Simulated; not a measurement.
Coupled-cluster run, `CC1SB1F`.

```yaml
crystal:
  periodic: [false, false, false]
  atoms:
    - {symbol: C, position_ang: [-0.479455, -0.994747, -0.324028]}
    - {symbol: C, position_ang: [-0.155957, 0.257546, 0.443114]}
    - {symbol: S, position_ang: [1.624119, 0.406101, 1.143587]}
    - {symbol: B, position_ang: [0.778873, 1.355295, -0.049216]}
    - {symbol: F, position_ang: [0.925045, 2.365613, -0.868468]}
    - {symbol: H, position_ang: [-0.585653, -1.857758, 0.337469]}
    - {symbol: H, position_ang: [0.290628, -1.222657, -1.062921]}
    - {symbol: H, position_ang: [-1.428003, -0.860074, -0.853687]}
    - {symbol: H, position_ang: [-0.881099, 0.504382, 1.216950]}
basis:
  gaussian: {orbitals: def2-TZVPP}
correlation: {method: ccsd_t}
output: {orbitals: {seedname: orbitals}}
```

```sh
$ dft run in.yaml --threads 2 --pin off --events-out ev --progress --plain --max-ram 4352MiB
```

The program prints (abridged):

```
Functional definition: HF
1332 factors; integrals over basis functions are off by at most 9.1e-4 eV
mean field evaluation 1: about -16320.1517 eV, gradient 3.3e1 eV
mean field evaluation 2: about -16320.3905 eV, gradient 3.3e1 eV
mean field evaluation 4: about -16323.0868 eV, gradient 3.9e0 eV
mean field evaluation 8: about -16323.1400 eV, gradient 2.5e-1 eV
mean field -16323.14043321 eV, -599.8643466983 hartree, gradient 9.1e-6 eV, S^2 0.000000; 0 other end points of the search recorded, 0 dependent functions left out
9 core orbitals not correlated: weight in the atoms' cores, before any rotation towards them, 1.000 or more for the frozen orbitals, at most 0.000 for the correlated occupied ones
reference -16323.14043321 eV, -599.8643466983 hartree; 14, 14 occupied and 199, 199 virtual orbitals, 1332 factors
second order -23.23896697 eV of doubles, -0.00000000 eV of singles
cycle   1  -23.47167255 eV  change   -2.3e-1 eV  update   1.1e-1
cycle   2  -24.01769282 eV  change   -5.5e-1 eV  update   3.2e-2
cycle   3  -24.14745267 eV  change   -1.3e-1 eV  update   1.7e-2
cycle   4  -24.13470238 eV  change    1.3e-2 eV  update   4.6e-3
cycle   5  -24.13257267 eV  change    2.1e-3 eV  update   2.2e-3
cycle   6  -24.13323237 eV  change   -6.6e-4 eV  update   8.4e-4
cycle   7  -24.13278299 eV  change    4.5e-4 eV  update   3.2e-4
cycle   8  -24.13271422 eV  change    6.9e-5 eV  update   1.2e-4
cycle   9  -24.13277809 eV  change   -6.4e-5 eV  update   4.3e-5
cycle  10  -24.13276884 eV  change    9.3e-6 eV  update   1.4e-5
perturbative correction -1.04142566 eV, -0.0382716872 hartree
Total energy: -16348.31462771 eV, -600.7894812825 hartree
```

Hardware: 2 threads of an Arm Neoverse V1 on a shared host. Wall time 2.6 min, peak host memory 3.6 GiB.

The correlation energy is -25.174 eV, 4.1 % of it from (T); the T1 diagnostic reads 0.0136.
